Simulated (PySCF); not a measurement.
A calculated (PBE0, PySCF 2.14, cc-pwCVTZ-X2C, the spin-free X2C one-electron Hamiltonian (Gaussian nucleus)) atom or ion has these occupied shells.

```
shell  electrons  orbital energy (eV)  rms radius, mean of both spins (bohr)
 1s α          1            -131556.0                                 0.0141
 1s β          1            -131556.0                                 0.0141
 2s α          1             -25145.4                                 0.0570
 2s β          1             -25145.4                                 0.0570
 2p α          3             -20707.3                                 0.0545
 2p β          3             -20707.3                                 0.0545
 3s α          1              -6480.1                                  0.146
 3s β          1              -6479.3                                  0.146
 3p α          3              -5253.5                                  0.152
 3p β          3              -5252.7                                  0.152
 3d α          5              -4181.9                                  0.140
 3d β          5              -4181.1                                  0.140
 4s α          1              -1712.8                                  0.312
 4s β          1              -1712.4                                  0.312
 4p α          3              -1308.6                                  0.338
 4p β          3              -1308.2                                  0.338
 4d α          5              -903.61                                  0.354
 4d β          5              -903.17                                  0.354
 4f α          7              -498.73                                  0.347
 4f β          7              -497.86                                  0.347
 5s α          1              -392.93                                  0.638
 5s β          1              -390.52                                  0.638
 5p α          3              -263.69                                  0.718
 5p β          3              -260.49                                  0.718
 5d α          5              -127.61                                  0.844
 5d β          5              -123.26                                  0.844
 6s α          1              -58.211                                   1.42
 6s β          1              -55.072                                   1.42
 6p α          3              -26.832                                   1.79
 6p β          3              -24.567                                   1.79
 5f α          7               -6.648                                   1.38
 7s α          1               -4.532                                   4.34
 7s β          1               -4.289                                   4.34
 5f β          2               -3.872                                   1.38
```

Name the element and its charge.

Bk (berkelium, neutral), in [Rn] 5f9 7s2, one real determinant.

The PySCF run behind this took 32 s of wall time on one thread of Arm Neoverse V2. The host was shared with other jobs, which can slow a run. Work shared with other runs, such as the integrals, isn't counted.
